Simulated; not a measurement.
The same ligand exchange along the group B, Al, Ga, In.

Gas-phase electronic energies from the program, PBE0-D4/def2-TZVP geometries. CBS: MP2 limit from def2 TZ/QZ plus the TZ coupled-cluster correction, frozen cores. This one scheme is used for every species. DFT in def2-TZVPP. B3LYP here is the variant with VWN-RPA as its local correlation; programs differ in this. def2 core potentials past Kr. For Ga, In outer-core shells are correlated without core-valence functions, which leaves a few kJ/mol of doubt a bond. Scalar relativity is left out up to krypton. Each species was taken in one conformer, which may not be the lowest.

```csv
reaction,B97M-V (kJ/mol),ωB97X-V (kJ/mol),B3LYP-D4 (kJ/mol),CCSD(T)/CBS(def2) (kJ/mol)
`CCB(F)F` + HCl → `FB(F)Cl` + `CC`,-73,-67,-69,-65
`C[CH2][Al]([F])[F]` + HCl → `[F][Al]([F])[Cl]` + `CC`,-163,-157,-156,-158
`C[CH2][Ga]([F])[F]` + HCl → `[F][Ga]([F])[Cl]` + `CC`,-112,-104,-100,-95
`C[CH2][In]([F])[F]` + HCl → `[F][In]([F])[Cl]` + `CC`,-116,-108,-103,-100
```

Largest T1 diagnostic: 0.016, for `[F][In]([F])[Cl]`.

Wall-clock times of runs on species here (2 to 10 atoms): PBE0-D4/def2-TZVPP single point (10 runs), 0.2 to 3.1 s each; PBE0-D4/def2-TZVP vibrational analysis (10 runs), 1.5 s to 2.6 min each. They ran on 2 to 4 threads of various AMD EPYC and Arm Neoverse processors (where recorded). Some hosts were shared, and the program was a development build.
